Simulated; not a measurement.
Values are calculated unless marked as measured or tabulated.
All-electron atom: P8+ in [He] 2s2 2p3.

Code: a radial shooting solver on a logarithmic mesh with Libxc functionals. Model: Dirac Kohn-Sham, PBE, spin-unpolarised, spherical densities, point nucleus; open shells fill j = l - 1/2 first.

Energy parts (eV):
part                      energy
total                  -8323.218
kinetic                 8364.941
electron-nucleus      -18197.341
Hartree                 1960.143
exchange-correlation    -450.961

Orbitals (lengths in bohr, moments of r in powers of bohr):
orbital  occ.  eigenvalue (eV)  <1/r>
1s1/2       2        -2348.936  14.68
2s1/2       2        -383.9371  3.093
2p1/2       2        -342.2952  3.021
2p3/2       1        -341.1097  3.004
3s1/2       0        -137.6797  1.182
3p1/2       0        -125.8038  1.141
3p3/2       0        -125.5483  1.137
3d3/2       0        -111.0716  1.053
3d5/2       0        -111.0285  1.052

The highest occupied level is 2p3/2 at -341.11 eV. For comparison, the ionisation energy in NIST's Atomic Spectra Database is 372.3 eV (semi-empirical). In exact Kohn-Sham theory the highest level is minus the ionisation energy, but local and semilocal functionals leave it too shallow, through self-interaction and a potential that decays too fast; potentials with the right tail come closer.

Beside tabulated values, note that spin-unpolarised runs miss the spin-polarisation part of the exchange energy of open shells.

Run time: the run behind this took 0.05 s on one thread (processor not recorded).
